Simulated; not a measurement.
Input (RPA@PBE/def2-QZVPP):
A basis named .json is the Basis Set Exchange file of that set.

Input:
```yaml
crystal:
  periodic: [false, false, false]
  atoms:
    - {symbol: Ag, position_ang: [-0.00000000, -0.00000000, -0.67107165]}
    - {symbol: Cl, position_ang: [0.00000000, 0.00000000, 1.85531575]}
basis:
  gaussian:
    orbitals: def2-QZVPP.json
hamiltonian:
  xc: pbe
magnetization: {spin_polarized: true, initial_magnetization: 2}
correlation: {method: rpa, electrons: outside_noble_gas}
```

End of the output:

```
mean field: 0.59 GiB planned
mean field evaluation 1: about -16514.8981 eV, gradient 2.2e1 eV
mean field evaluation 2: about -16514.8972 eV, gradient 2.2e1 eV
mean field evaluation 4: about -16515.7702 eV, gradient 1.4e1 eV
mean field evaluation 8: about -16515.8577 eV, gradient 1.2e1 eV
mean field evaluation 16: about -16516.6094 eV, gradient 2.9e0 eV
mean field evaluation 32: about -16516.6111 eV, gradient 4.6e-1 eV
mean field evaluation 64: about -16516.6154 eV, gradient 2.2e-6 eV
mean field evaluation 96: about -16516.6545 eV, gradient 4.7e-1 eV
mean field evaluation 128: about -16512.0086 eV, gradient 2.3e1 eV
mean field evaluation 160: about -16515.5556 eV, gradient 3.7e0 eV
mean field -16516.67063012 eV, -606.9764502554 hartree, gradient 2.7e-6 eV, S^2 2.003025; 13 other end points of the search recorded, 0 dependent functions left out
9 core orbitals not correlated
reference -16477.17462632 eV, -605.5249988871 hartree; 10, 8 occupied and 139, 141 virtual orbitals, 1013 factors
Total energy: -16502.58506740 eV, -606.4588153729 hartree
```

The spin state was set to a triplet, an excited state of AgCl; the ground state is a closed-shell singlet, which was not run here.
